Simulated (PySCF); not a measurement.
Computed with B3LYP-D3(BJ)/def2-TZVP // BP86-D3(BJ)/def2-SVP (PySCF 2.14.0). Gas-phase values, no solvent. One relaxed conformer stands for a flexible species; it need not be the lowest. B3LYP has the VWN-RPA correlation part, as in Gaussian. 

Reference species: [Ti(OCH3)4] (neutral, multiplicity 1).

```
Item                                                             Value
------------------------------------------------------------  --------
mean distance from the central atom to its bonded neighbours   1.803 Å
HOMO–LUMO gap                                                  6.37 eV
HOMO                                                          -7.44 eV
```

After one change: the mean distance from the central atom to its bonded neighbours increases by 0.142 Å; the HOMO–LUMO gap goes up by 0.80 eV; the HOMO rises by 0.15 eV.

### Question
What was changed between the two runs? The new species is one of these.
A. [W(=O)(OCH3)4]
B. [Zr(OCH3)4]
C. [Mo(=O)(OCH3)4]
D. [Ta(=O)(OCH3)3]

### Answer
B, [Zr(OCH3)4]
